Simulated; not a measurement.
`C#C[SiH](C)Cl`. Charge 0, multiplicity 1.

| atom | x (Å) | y (Å) | z (Å) |
| --- | --- | --- | --- |
| C1 | -2.0233 | -1.3796 | 0.9282 |
| C2 | -1.1542 | -0.5658 | 0.7365 |
| Si3 | 0.1815 | 0.6353 | 0.4381 |
| C4 | 1.2117 | 0.1219 | -1.0135 |
| Cl5 | -0.6717 | 2.4700 | 0.0645 |
| H6 | -2.7953 | -2.0948 | 1.0994 |
| H7 | 0.9830 | 0.7705 | 1.6752 |
| H8 | 2.0042 | 0.8505 | -1.1966 |
| H9 | 0.5950 | 0.0439 | -1.9109 |
| H10 | 1.6691 | -0.8519 | -0.8210 |

(1) List the harmonic frequencies (cm⁻¹, unscaled) at PBE0-D4/def2-TZVP. (An estimate is asked.)

(2) Is this a minimum?

(3) Give the ideal-gas thermochemistry at 298.15 K and 1 bar (rigid rotor, harmonic oscillator; point group C1, symmetry number 1).

(4) And at 400, 500, 600, 800 and 1000 K?

## Answers

(1) Computed: 112, 147, 166, 196, 334, 337, 520, 631, 687, 731, 740, 753, 762, 851, 896, 1278, 1441, 1445, 2165, 2249, 3054, 3142, 3150, 3465.

(2) Yes, all 24 modes are real.

(3) Zero-point energy 175.0 kJ/mol; H(298) − E = 196.2 kJ/mol; entropy 348.1 J/(mol·K), of which translation 166.9, rotation 115.2, vibration 66.1; G(298) − E = 92.4 kJ/mol.

(4) 
```
T (K)  H − E (kJ/mol)  S (J/mol/K)  G − E (kJ/mol)
  400           208.3        383.1            55.1
  500           221.9        413.4            15.3
  600           236.8        440.4           -27.5
  800           269.4        487.2          -120.4
 1000           305.0        526.8          -221.9
```

Wall times of runs on this molecule (10 atoms): PBE0-D4/def2-TZVP relaxation, 15 s; PBE0-D4/def2-TZVP vibrational analysis, 96 s. They ran on 4 threads (processor not recorded). The program was a development build.
